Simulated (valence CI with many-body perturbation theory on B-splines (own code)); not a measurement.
## Ts CIII: electric-dipole lines

Calculated by configuration interaction combined with many-body perturbation theory (CI+MBPT): five valence electrons over a frozen Dirac-Fock core [Ne], a basis of 9 s, 9 p, 8 d, 6 f, 3 g, 1 h functions for each j, with the one-electron correlation potential Σ1 (screened to all orders), the two-electron term Σ2, the three-electron term Σ3, Breit, model QED; selected single and double excitations, second order for the rest (own B-spline code, finite nucleus).

No measured spectrum was set against this ion. As an estimate, large intervals hold to a few tenths of a per cent, small ones and those within an open d or f shell to about a per cent. Among the levels kept, up to 630 cm⁻¹ of a level comes from second order outside the variational space, and about a tenth of that is noise between levels of different J, which matters for small intervals. The start configuration was taken from a lighter ion of the sequence.

Lines 51 to 100 of 222 in falling wavelength, among levels below 5569.2 eV, chosen from the strongest by gf and those to the six lowest levels. Wavelengths and rates use the calculated energies. Electric multipoles are in the length gauge, E1 and E2 with the static RPA response of the core. Weak lines are less certain than strong ones. Lines between different terms over intervals too small for the method are left out, as are lines whose strength nearly cancels. The highest levels of a list are the least certain.

Levels are named by their leading jj configuration (3d3/2^4 stands for four electrons in 3d with j = 3/2), which in mixed levels can hold well under half, so a name can repeat and another be missing. Letters in brackets count levels of one name in rising energy.

| λ vac (Å) | Upper | Lower | A (s⁻¹) | log gf | Branch % |
| --- | --- | --- | --- | --- | --- |
| 32.16 | (3s 3p1/2^2 3p3/2 3d3/2) J=3/2 [b] | (3s^2 3p1/2 3p3/2 3d3/2) J=3/2 [a] | 3.49e+10 | -1.66 | 0.1 |
| 32.16 | (3s 3p1/2^2 3p3/2^2) J=3/2 | (3s^2 3p1/2 3p3/2^2) J=3/2 | 4.53e+10 | -1.55 | 0.1 |
| 32.14 | (3s 3p1/2^2 3p3/2 3d5/2) J=7/2 [a] | (3s^2 3p1/2 3p3/2 3d5/2) J=7/2 [a] | 1.05e+10 | -1.88 | 0.1 |
| 32.01 | (3s^2 3p1/2 3d3/2 3d5/2) J=7/2 [a] | (3s^2 3p1/2 3p3/2 3d5/2) J=5/2 [b] | 6.90e+09 | -2.07 | 0.1 |
| 31.92 | (3s^2 3p1/2 3d3/2 3d5/2) J=5/2 [a] | (3s^2 3p1/2 3p3/2 3d5/2) J=7/2 [b] | 5.30e+10 | -1.31 | 0.2 |
| 31.77 | (3s 3p1/2^2 3p3/2 3d5/2) J=7/2 [b] | (3s^2 3p1/2 3p3/2 3d5/2) J=9/2 | 9.05e+10 | -0.96 | 0.1 |
| 31.67 | (3s^2 3p1/2 3p3/2 3d3/2) J=5/2 [a] | (3s^2 3p1/2 3p3/2^2) J=5/2 | 2.69e+10 | -1.62 | 9.4 |
| 31.52 | (3s 3p1/2^2 3p3/2 3d3/2) J=5/2 [b] | (3s^2 3p1/2 3p3/2 3d3/2) J=3/2 [a] | 1.68e+10 | -1.82 | 0.0 |
| 31.49 | (3s 3p1/2^2 3d3/2^2) J=5/2 | (3s 3p1/2^2 3p3/2 3d3/2) J=5/2 [b] | 2.47e+10 | -1.66 | 3.6 |
| 31.35 | (3s 3p1/2^2 3p3/2 3d3/2) J=3/2 [b] | (3s^2 3p1/2 3p3/2 3d3/2) J=5/2 [a] | 5.83e+10 | -1.46 | 0.1 |
| 31.31 | (3s 3p1/2^2 3p3/2^2) J=1/2 | (3s^2 3p1/2 3p3/2^2) J=3/2 | 5.04e+08 | -3.83 | 0.0 |
| 30.93 | (3s^2 3p1/2 3d3/2 3d5/2) J=9/2 | (3s^2 3p1/2 3p3/2 3d5/2) J=7/2 [b] | 7.65e+09 | -1.96 | 0.2 |
| 30.88 | (3s^2 3p1/2 3p3/2 3d3/2) J=3/2 [a] | (3s^2 3p1/2 3p3/2^2) J=5/2 | 6.60e+10 | -1.42 | 0.2 |
| 30.87 | (3s 3p1/2^2 3d3/2^2) J=5/2 | (3s 3p1/2^2 3p3/2 3d3/2) J=3/2 [b] | 5.38e+10 | -1.34 | 7.8 |
| 30.59 | (3s^2 3p1/2 3d3/2 3d5/2) J=3/2 [a] | (3s^2 3p1/2 3p3/2 3d5/2) J=5/2 [b] | 1.48e+10 | -2.08 | 0.1 |
| 30.48 | (3s 3p1/2^2 3p3/2 3d3/2) J=3/2 [b] | (3s 3p1/2^2 3p3/2^2) J=1/2 | 1.39e+10 | -2.11 | 0.0 |
| 30.45 | (3s 3p1/2^2 3p3/2 3d5/2) J=3/2 [b] | (3s^2 3p1/2 3p3/2 3d5/2) J=5/2 [a] | 2.30e+10 | -1.89 | 0.0 |
| 30.44 | (3s^2 3p1/2 3p3/2 3d3/2) J=5/2 [a] | (3s^2 3p1/2 3p3/2^2) J=3/2 | 1.30e+09 | -2.96 | 0.5 |
| 30.39 | (3s 3p1/2^2 3p3/2 3d5/2) J=5/2 [b] | (3s^2 3p1/2 3p3/2 3d5/2) J=3/2 [a] | 1.49e+10 | -1.91 | 0.0 |
| 30.34 | (3s 3p1/2^2 3p3/2 3d3/2) J=1/2 [b] | (3s^2 3p1/2 3p3/2 3d3/2) J=3/2 [a] | 1.38e+11 | -1.42 | 0.1 |
| 30.33 | (3s 3p1/2^2 3p3/2 3d5/2) J=7/2 [b] | (3s^2 3p1/2 3p3/2 3d5/2) J=7/2 [a] | 4.43e+10 | -1.31 | 0.0 |
| 30.24 | (3s^2 3p1/2 3p3/2 3d3/2) J=7/2 | (3s^2 3p1/2 3p3/2^2) J=5/2 | 9.03e+09 | -2.00 | 14.4 |
| 30.12 | (3s^2 3p1/2 3d3/2 3d5/2) J=7/2 [a] | (3s^2 3p1/2 3p3/2 3d5/2) J=5/2 [a] | 8.63e+09 | -2.03 | 0.1 |
| 30.08 | (3s 3p1/2^2 3p3/2 3d3/2) J=5/2 [a] | (3s 3p1/2^2 3p3/2^2) J=5/2 | 1.18e+10 | -2.02 | 1.1 |
| 29.89 | (3s 3p1/2^2 3p3/2 3d3/2) J=3/2 [a] | (3s 3p1/2^2 3p3/2^2) J=5/2 | 4.61e+10 | -1.61 | 0.6 |
| 29.72 | (3s 3p1/2^2 3p3/2 3d3/2) J=3/2 [b] | (3s 3p1/2^2 3p3/2^2) J=3/2 | 3.35e+10 | -1.75 | 0.1 |
| 29.71 | (3s^2 3p1/2 3p3/2 3d3/2) J=3/2 [a] | (3s^2 3p1/2 3p3/2^2) J=3/2 | 8.98e+08 | -3.32 | 0.0 |
| 29.71 | (3s^2 3p1/2 3p3/2 3d3/2) J=1/2 [a] | (3s^2 3p1/2 3p3/2^2) J=3/2 | 1.70e+10 | -2.35 | 2.0 |
| 29.53 | (3s 3p1/2^2 3d3/2^2) J=1/2 | (3s 3p1/2^2 3p3/2 3d3/2) J=1/2 [b] | 7.37e+10 | -1.71 | 19.6 |
| 29.51 | (3s^2 3p1/2^2 3d3/2) J=3/2 | (3s^2 3p1/2^2 3p3/2) J=3/2 | 3.67e+10 | -1.72 | 100.0 |
| 29.24 | (3s^2 3p1/2 3d3/2^2) J=1/2 | (3s^2 3p1/2 3p3/2 3d3/2) J=1/2 [b] | 4.41e+10 | -1.95 | 0.0 |
| 28.90 | (3s 3p1/2^2 3d3/2^2) J=3/2 | (3s 3p1/2^2 3p3/2 3d3/2) J=3/2 [a] | 4.04e+10 | -1.69 | 16.1 |
| 28.76 | (3s 3p1/2^2 3d3/2^2) J=5/2 | (3s 3p1/2^2 3p3/2 3d3/2) J=7/2 | 2.60e+10 | -1.71 | 3.8 |
| 28.68 | (3s 3p1/2^2 3p3/2 3d3/2) J=7/2 | (3s 3p1/2^2 3p3/2^2) J=5/2 | 1.94e+10 | -1.72 | 3.6 |
| 28.57 | (3s^2 3p1/2 3d3/2^2) J=5/2 | (3s^2 3p1/2 3p3/2 3d3/2) J=7/2 | 1.32e+10 | -2.01 | 0.0 |
| 27.99 | (3s 3p1/2^2 3d3/2^2) J=1/2 | (3s 3p1/2^2 3p3/2 3d3/2) J=3/2 [b] | 3.94e+10 | -2.03 | 10.5 |
| 27.78 | (3s^2 3p1/2 3d3/2 3d5/2) J=9/2 | (3s^2 3p1/2 3p3/2 3d5/2) J=9/2 | 3.86e+10 | -1.35 | 0.8 |
| 27.48 | (3s 3p1/2^2 3d3/2^2) J=5/2 | (3s 3p1/2^2 3p3/2 3d3/2) J=5/2 [a] | 2.48e+10 | -1.77 | 3.6 |
| 27.40 | (3s^2 3p1/2 3d3/2^2) J=5/2 | (3s^2 3p1/2 3p3/2 3d3/2) J=5/2 [a] | 2.46e+10 | -1.78 | 0.0 |
| 26.79 | (3s^2 3p1/2 3d3/2^2) J=3/2 | (3s^2 3p1/2 3p3/2 3d3/2) J=5/2 [b] | 2.80e+10 | -1.92 | 0.0 |
| 26.29 | (3s^2 3p1/2 3p3/2 3d3/2) J=1/2 [b] | (3s^2 3p1/2 3p3/2^2) J=1/2 | 3.08e+09 | -3.19 | 0.0 |
| 26.00 | (3s^2 3p1/2 3p3/2 3d3/2) J=5/2 [b] | (3s^2 3p1/2 3p3/2^2) J=5/2 | 7.71e+09 | -2.33 | 0.0 |
| 25.99 | (3s^2 3p1/2 3p3/2 3d3/2) J=3/2 [b] | (3s^2 3p1/2 3p3/2^2) J=1/2 | 5.87e+09 | -2.62 | 0.0 |
| 25.31 | (3s 3p1/2^2 3d3/2^2) J=1/2 | (3s 3p1/2^2 3p3/2 3d3/2) J=3/2 [a] | 4.16e+10 | -2.10 | 11.1 |
| 25.17 | (3s^2 3p1/2 3p3/2 3d3/2) J=5/2 [b] | (3s^2 3p1/2 3p3/2^2) J=3/2 | 5.26e+09 | -2.52 | 0.0 |
| 24.44 | (3s^2 3p1/2 3p3/2 3d3/2) J=3/2 [b] | (3s^2 3p1/2 3p3/2^2) J=5/2 | 6.54e+09 | -2.63 | 0.0 |
| 23.95 | (3s^2 3p1/2 3p3/2 3d3/2) J=1/2 [b] | (3s^2 3p1/2 3p3/2^2) J=3/2 | 2.81e+10 | -2.32 | 0.0 |
| 23.70 | (3s^2 3p1/2 3p3/2 3d3/2) J=3/2 [b] | (3s^2 3p1/2 3p3/2^2) J=3/2 | 3.22e+08 | -3.96 | 0.0 |
| 13.11 | (3s 3p1/2^2 3p3/2 3d5/2) J=3/2 [a] | (3s^2 3p1/2 3p3/2 3d3/2) J=3/2 [b] | 2.49e+11 | -1.59 | 1.1 |
| 13.03 | (3s 3p1/2^2 3p3/2 3d5/2) J=3/2 [a] | (3s^2 3p1/2 3p3/2 3d3/2) J=1/2 [b] | 1.29e+11 | -1.88 | 0.6 |

(1) How does gf follow from A for the line at 27.78 Å?

Answers

(1) gf = 1.4992 × (2J+1)_upper × A / σ², with σ = 3599999 cm⁻¹ and 2J+1 = 10: gf = 0.0446.

Run time: the calculation behind this took 2.4 min (wall time) on one thread of Intel Xeon Platinum 8559C (Emerald Rapids). The host was shared with other jobs, which can slow a run.
